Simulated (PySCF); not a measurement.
Input for PySCF:
```python
from pyscf import gto, scf, dft

mol = gto.M(
    atom='''
C     2.408754   -0.260642   -0.232010
Se    1.019854    0.638840    0.781680
Se   -1.020044   -0.605067   -0.807866
C    -2.408093    0.142896    0.323305
H     3.074048    0.489261   -0.651170
H     1.945919   -0.844231   -1.024836
H     2.959978   -0.910199    0.442715
H    -3.080895    0.730943   -0.294921
H    -1.945494    0.768615    1.083466
H    -2.951076   -0.676192    0.787300
''',
    basis='sto-3g',
    charge=0,
    spin=2,
    verbose=4,
)

mf = dft.UKS(mol)
mf.xc = 'blyp'
mf.kernel()
mf.analyze()
```

Predict the dipole moment from BLYP/STO-3G (PySCF).

0.10 D

Give the nuclear repulsion energy, which depends only on the geometry.

486.1268 Eh

What total energy does BLYP/STO-3G give?

-4828.2795 Eh

The energy and dipole moment belong to the triplet (spin=2) of dimethyl diselenide, at a geometry with a stretched Se–Se bond. The molecule's ground state is a closed-shell singlet.

Roughly what does it cost on one core?

very roughly 17 core-seconds.
